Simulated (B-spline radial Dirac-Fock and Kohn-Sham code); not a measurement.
# Bk³⁺: L3-M45M45 lines in intermediate coupling

System: the Bk³⁺ ion, [Rn] 5f8, inside a Watson sphere of charge -3 and radius 2.7 Å (a model of the Madelung potential; inside it an electron's potential energy is raised by 16.0 eV).

Input of the calculation (task.json; shells as n, l, electrons):

```json
{"items": [{
  "Z": 97,
  "q": 3,
  "cfg": [[1, 0, 2], [2, 0, 2], [2, 1, 6], [3, 0, 2], [3, 1, 6], [3, 2, 10], [4, 0, 2], [4, 1, 6], [4, 2, 10], [4, 3, 14], [5, 0, 2], [5, 1, 6], [5, 2, 10], [5, 3, 8], [6, 0, 2], [6, 1, 6]],
  "A": 247,
  "rrms": 5.8153,
  "watson": [-3, 2.7],
  "do": ["binding", "quiet", "double"]
}]}
```

Launch: `python xray_run.py task.json out`

Level of theory: Dirac-Fock energy differences between relaxed states, corrected for Breit and QED terms; a radial finite-basis atomic code. The two-hole levels come from diagonalising the Coulomb interaction among the jj configurations; intensities are independent-particle Coulomb rates. Kinetic energies are from the vacuum level. The model has no electron correlation. Open outer shells are spectators and are not coupled to the holes.

| kinetic energy (eV) | J | leading jj holes (weight) | leading LS term (weight) | intensity (%) |
| --- | --- | --- | --- | --- |
| 10565.5 | 0 | M4M4 (1.00) | ³P0 (0.55) | 0.5 |
| 10598.0 | 2 | M4M4 (1.00) | ³F2 (0.64) | 2.7 |
| 10812.2 | 4 | M4M5 (1.00) | ¹G4 (0.83) | 47.2 |
| 10813.3 | 1 | M4M5 (1.00) | ³P1 (1.00) | 0.5 |
| 10819.5 | 2 | M4M5 (1.00) | ³P2 (0.51) | 6.1 |
| 10832.7 | 3 | M4M5 (1.00) | ³F3 (1.00) | 8.0 |
| 11016.7 | 0 | M5M5 (1.00) | ¹S0 (0.55) | 1.5 |
| 11044.5 | 2 | M5M5 (1.00) | ¹D2 (0.49) | 7.8 |
| 11056.1 | 4 | M5M5 (1.00) | ³F4 (0.83) | 25.8 |

The strongest line, by its leading LS label ¹G4, lies at 10812.2 eV. The mean weight of the leading component is 1.00 in jj and 0.71 in LS coupling, so jj labels describe these levels better.
